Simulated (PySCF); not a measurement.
**A survey of ¹⁹F NMR shifts**

Non-relativistic, averaged over atoms made equivalent by symmetry, fast rotation or ring inversion, in vacuum, one conformer. σ from GIAO-PBE0/pcSseg-1; structure optimised with GFN2-xTB; PySCF.

Shieldings were converted by a linear fit to measured shifts: ¹⁹F (scatter 6.0 ppm rms, 7.0 ppm with the 5 outliers that the fit left out vs CFCl3, solution or neat liquid, with a term for F on sp3 carbon). Occasional misses reach two or three times the rms, and more in compound classes unlike the fitted ones.

(1) Give the ¹⁹F shifts of `CN1CC[Si@]1(N)CC(F)F`, `O=S(=O)(Cl)c1ccc(F)cc1`.

(2) Order these by ¹⁹F shift, lowest first.
A. O=S(=O)(Cl)c1ccccc1F
B. C#CC[C@H](F)CC
C. CC1=CC/1=C(/C)C(F)(F)F
D. FC[C@@H]1C=CCC1

## Answers

(1) 
| compound | environment | δ (ppm) |
| --- | --- | --- |
| [CH3:1][N:2]1[CH2:3][CH2:4][Si@:5]1([NH2:6])[CH2:7][CH:8]([F:9])[F:10] | F10: fluorine of a CF2 group | -98.6 |
| [CH3:1][N:2]1[CH2:3][CH2:4][Si@:5]1([NH2:6])[CH2:7][CH:8]([F:9])[F:10] | F9: fluorine of a CF2 group | -109.0 |
| O=S(=O)(Cl)c1ccc(F)cc1 | aryl fluorine | -99.6 |

(2) D (-210.0 ppm, fluorine on an sp3 carbon), B (-183.7 ppm, fluorine on an sp3 carbon), A (-104.2 ppm, aryl fluorine), C (-68.0 ppm, fluorine of a CF3 group).

Timing: 6 timed runs behind this (PBE0/pcSseg-1 NMR shielding; inputs of 15 to 22 atoms) took 28 s to 1.9 min of wall time each (median 38 s), on one thread of Arm Neoverse N1 (where recorded). Some hosts were shared, so the times are rough.
